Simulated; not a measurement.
Correlation energies from several functionals, in hartree. Species: Rf4+ [Rn] 5f14; As [Ar] 3d10 4s2 4p3; V8+ [Ne] 3s2 3p3; Mg2+ [Ne]. Method: non-relativistic Kohn-Sham, LDA (Slater exchange, Perdew-Wang correlation), spin-polarised, spherical densities, point nucleus; computed with a radial shooting solver on a logarithmic mesh with Libxc functionals. Every spin shell is full or empty, so the densities are truly spherical. Functionals are evaluated on that one density, not self-consistently.

functional     Rf4+       As       V8+      Mg2+
PW92        -11.043  -2.9269   -1.3675  -0.81711
VWN5        -11.086  -2.9410   -1.3744  -0.82130
Wigner      -5.4703  -1.6714  -0.72914  -0.52798
Chachiyo    -10.936  -2.8819   -1.3425  -0.80176
PBE         -6.6522  -1.5570  -0.59748  -0.37332
LYP         -5.6493  -1.5572  -0.66928  -0.41143
P86         -7.4374  -1.7715  -0.70591  -0.41721
PW91        -7.1169  -1.6908  -0.67428  -0.41123
AM05        -10.470  -2.7017   -1.2426  -0.73655
OP (B88)    -5.5866  -1.4966  -0.64058  -0.41205
TPSS        -6.6487  -1.5596  -0.60414  -0.37665
B95         -8.3557  -1.8586  -0.76476  -0.43421
Tao-Mo      -6.5366  -1.4850  -0.55264  -0.33714

Run times: 4 timed runs behind this needed 0.09 to 0.31 s of wall time each, on one thread (processor not recorded).
